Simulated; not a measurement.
`C[O][Sn]([OH])([F])[Cl]` + `C1[NH][AlH][S]1` → `C[O][SnH]([OH])[Cl]` + `[F][Al]1[NH]C[S]1`  (redistribution)

Program: an electronic-structure code. Geometries: PBE0-D4/def2-TZVP. ΔE: electronic, gas phase. CBS: MP2 limit from def2 TZ/QZ plus the TZ coupled-cluster correction, frozen cores. Functionals use def2-TZVPP. B3LYP here is the variant with VWN-RPA as its local correlation; programs differ in this. def2 core potentials past Kr. For Sn outer-core shells are correlated without core-valence functions, which leaves a few kJ/mol of doubt a bond. One conformer a species, not always the lowest.

`C[O][Sn]([OH])([F])[Cl]`:

Cartesian coordinates in Å:
```
C -0.668 1.372 -0.920
O 0.606 0.900 -0.514
Sn 0.788 -0.805 0.357
O -0.081 -0.767 2.084
F 2.651 -1.055 0.591
Cl -0.002 -2.558 -0.904
H -1.342 1.520 -0.069
H -1.147 0.698 -1.640
H -0.510 2.336 -1.407
H -0.296 -1.641 2.422
```

`C1[NH][AlH][S]1`:

Cartesian coordinates in Å:
```
C -0.086 0.806 -0.585
N -0.385 0.217 0.708
Al 0.371 -1.356 0.444
S 0.840 -0.512 -1.503
H 0.561 1.687 -0.523
H -0.979 1.054 -1.168
H -0.893 0.787 1.361
H 0.571 -2.682 1.266
```

`C[O][SnH]([OH])[Cl]`:

Cartesian coordinates in Å:
```
C -1.742 0.094 -0.089
O -0.529 -0.401 -0.611
Sn 1.141 -0.316 0.384
O 2.520 -0.405 -0.975
Cl 1.154 1.771 1.407
H -2.125 -0.533 0.727
H -1.650 1.122 0.280
H -2.479 0.085 -0.896
H 1.400 -1.539 1.524
H 2.311 0.122 -1.751
```

`[F][Al]1[NH]C[S]1`:

Cartesian coordinates in Å:
```
F -2.509 -1.181 -1.283
Al -1.072 -0.577 -0.777
N -0.440 0.088 0.715
C 0.907 0.353 0.228
S 0.905 -0.204 -1.544
H -0.638 0.327 1.670
H 1.169 1.415 0.238
H 1.677 -0.221 0.752
```

Q: Is it downhill or uphill in electronic energy at CCSD(T)/CBS, and by how much? (Best estimate.)

A: Computed: Downhill: ΔE = -31.6 kcal/mol.

Q: What do these levels give: PBE-D4, r2SCAN-D4, PBE0-D4, B3LYP-D4, ωB97M-V, B2PLYP, r2SCAN, PBE0, MP2/def2-TZVPP, CCSD(T)/def2-TZVPP, HF/CBS(def2), MP2/CBS(def2)? (Best estimate.)

A: the program gave: PBE-D4 -29.6, r2SCAN-D4 -31.3, PBE0-D4 -31.3, B3LYP-D4 -31.4, ωB97M-V -31.8, B2PLYP -32.0, r2SCAN -31.3, PBE0 -31.5, MP2/def2-TZVPP -33.6, CCSD(T)/def2-TZVPP -32.6, HF/CBS(def2) -31.4, MP2/CBS(def2) -32.6 kcal/mol.

Largest T1 diagnostic among the species: 0.014.

From PBE to PBE0 (25 % exact exchange), in def2-TZVPP and without D4, ΔE moves by −1.7 kcal/mol.

Wall-clock times of runs on species here (8 to 10 atoms): PBE-D4/def2-TZVPP single point (4 runs), 1.1 to 5.5 s each on 2 to 4 threads, plus one NVIDIA H100 GPU for one of the runs; r2SCAN-D4/def2-TZVPP single point (4 runs), 2.2 to 9.6 s each on 2 to 4 threads, plus one NVIDIA H100 GPU for one of the runs; CCSD(T)/def2-TZVPP single point (4 runs), 5.5 s to 1.9 min each on 2 to 4 threads, plus one NVIDIA H100 GPU for 2 of the runs; PBE0-D4/def2-TZVP vibrational analysis (3 runs), 44 s to 2.7 min each on 2 to 4 threads, plus one NVIDIA H100 GPU for one of the runs. They ran on AMD EPYC 7R13 or Arm Neoverse V2 (where recorded). Some hosts and some GPUs were shared, so the times are rough. The program was a development build.
